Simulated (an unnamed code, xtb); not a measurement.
C4H10SSi: which of two isomers lies lower

We compare a, `[SiH3][C@@H]1CC[C@H]1S`, a singlet, with b, `[SiH3]C1(S)CCC1`, a singlet. Both are isolated molecules in the gas phase, relaxed with PBE0-D3(BJ)/def2-SVP; the shapes shown needn't be the lowest conformers.

a (Å):

```xyz
16

C     0.9547   -0.6830    0.2869
C     1.9642   -0.4991    1.4492
C     0.7787   -0.2659    2.4043
C    -0.1275   -0.9450    1.3642
S    -1.8307   -0.4128    1.1062
Si    1.2504   -1.9780   -1.0496
H     0.0626   -2.0984   -1.9483
H     1.4985   -3.3019   -0.3950
H     2.4464   -1.6236   -1.8758
H     0.7557    0.2929   -0.1892
H     2.7035    0.3081    1.3456
H     2.5009   -1.4323    1.6835
H     0.5367    0.8048    2.4926
H     0.8140   -0.7031    3.4133
H    -0.2148   -2.0239    1.5776
H    -1.5414    0.8872    0.8746
```

b (Å):

```yaml
atoms:
  - { symbol: C, position_ang: [0.3141, -1.1834, 0.6028] }
  - { symbol: C, position_ang: [1.2551, -0.3553, -0.3112] }
  - { symbol: C, position_ang: [1.5932, 0.5310, 0.9018] }
  - { symbol: C, position_ang: [0.3449, -0.0132, 1.6209] }
  - { symbol: S, position_ang: [-1.2856, -1.7197, -0.0559] }
  - { symbol: Si, position_ang: [1.1688, -2.7424, 1.2814] }
  - { symbol: H, position_ang: [1.3770, -3.7367, 0.1871] }
  - { symbol: H, position_ang: [0.3477, -3.3508, 2.3700] }
  - { symbol: H, position_ang: [2.4982, -2.3419, 1.8374] }
  - { symbol: H, position_ang: [-1.7000, -0.4981, -0.4679] }
  - { symbol: H, position_ang: [2.0775, -0.8810, -0.8228] }
  - { symbol: H, position_ang: [0.6748, 0.1884, -1.0735] }
  - { symbol: H, position_ang: [1.6384, 1.6161, 0.7310] }
  - { symbol: H, position_ang: [2.5253, 0.2202, 1.3959] }
  - { symbol: H, position_ang: [0.4215, -0.2586, 2.6924] }
  - { symbol: H, position_ang: [-0.5306, 0.6413, 1.4851] }
```

Runs give these differences E(b) − E(a): GFN2-xTB +0.93 kcal/mol; HF/STO-3G +2.76 kcal/mol (at GFN2-xTB geometries); r2SCAN-D4/def2-SVP +0.74 kcal/mol (at GFN2-xTB geometries).

Task: Estimate E(b) − E(a) at the level CCSD(T)/def2-SVP + ΔMP2/def2-TZVPP.

Result: Too close to call at this level: CCSD(T)/def2-SVP + ΔMP2/def2-TZVPP gives E(b) − E(a) = +0.50 kcal/mol.

Level by level:

| level | geometry | E(b) − E(a) (kcal/mol) | departure from the last row (kcal/mol) | job, with rough time for the two |
| --- | --- | --- | --- | --- |
| GFN2-xTB | GFN2-xTB | +0.93 | +0.43 | optimisation |
| HF/STO-3G | GFN2-xTB | +2.76 | +2.26 | single point, 1.1 s |
| r2SCAN-D4/def2-SVP | GFN2-xTB | +0.74 | +0.24 | single point, 7.4 s |
| PBE0-D3(BJ)/def2-SVP | PBE0-D3(BJ)/def2-SVP | +0.88 | +0.38 | optimisation, 96 s |
| HF/def2-SVP | PBE0-D3(BJ)/def2-SVP | +2.35 | +1.85 | part of the CCSD(T) run |
| MP2/def2-SVP | PBE0-D3(BJ)/def2-SVP | +0.80 | +0.30 | part of the CCSD(T) run |
| CCSD(T)/def2-SVP | PBE0-D3(BJ)/def2-SVP | +1.04 | +0.54 | single point |
| CCSD(T)/def2-SVP + ΔMP2/def2-TZVPP | PBE0-D3(BJ)/def2-SVP | +0.50 |  | single point, 85 s |

As drawn, both hold the same kinds of bond in the same numbers.

The largest departure from CCSD(T)/def2-SVP + ΔMP2/def2-TZVPP is that of HF/STO-3G, 2.26 kcal/mol. The last row adds to CCSD(T) the change of the MP2 difference between the two basis sets, here −0.54 kcal/mol.

With thermal terms from frequencies at re-optimised GFN2-xTB minima (ideal gas, soft modes damped towards free rotors, one conformer each, 298.15 K, 1 atm): on the last row, ΔE + ΔZPE = +0.31, ΔH = +0.36, ΔG = +0.57 kcal/mol.

The correlated steps freeze 14 core orbitals. Mirror images aren't counted in ΔG. Codes used: unnamed code, xtb 6.7.1; the last row on 2 threads of Intel(R) Xeon(R) Processor @ 2.70GHz on a shared host.
